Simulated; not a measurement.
CH6F2Si2 can be A, `C[SiH2][SiH](F)F`, or B, `F[SiH2]C(F)[SiH3]`.

Computed with an electronic-structure code on PBE0-D4/def2-TZVP structures; ΔE is electronic, products minus reactants. CBS: MP2 limit from def2 TZ/QZ plus the TZ coupled-cluster correction, frozen cores. DFT in def2-TZVPP. B3LYP here is the variant with VWN-RPA as its local correlation; programs differ in this. One conformer a species, not always the lowest.

(1) Which isomer does CCSD(T)/CBS put lower? Give the gap. (Best estimate.)

(2) Give E(B) − E(A) in kcal/mol with B2PLYP, r2SCAN-D4, HF/def2-TZVPP, MP2/def2-TZVPP, B3LYP, B3LYP-D4, ωB97M-V. (Estimate.)

Largest T1 diagnostic: 0.012.

## Answers

(1) The program gave: A, by 64.3 kcal/mol.

(2) Computed: B2PLYP 63.5, r2SCAN-D4 64.1, HF/def2-TZVPP 63.0, MP2/def2-TZVPP 65.2, B3LYP 62.5, B3LYP-D4 62.2, ωB97M-V 61.7. None reverses the order clearly.

From PBE to PBE0 (25 % exact exchange), in def2-TZVPP and without D4, E(B) − E(A) moves by +1.3 kcal/mol.

Wall-clock times of runs on species here (11 atoms): PBE0-D4/def2-TZVPP single point (2 runs), 1.4 to 3.3 s each; CCSD(T)/def2-TZVPP single point (2 runs), 55 s to 3.3 min each. They ran on 4 threads of AMD EPYC 9R45 or Arm Neoverse V1. The hosts were shared, and the program was a development build.
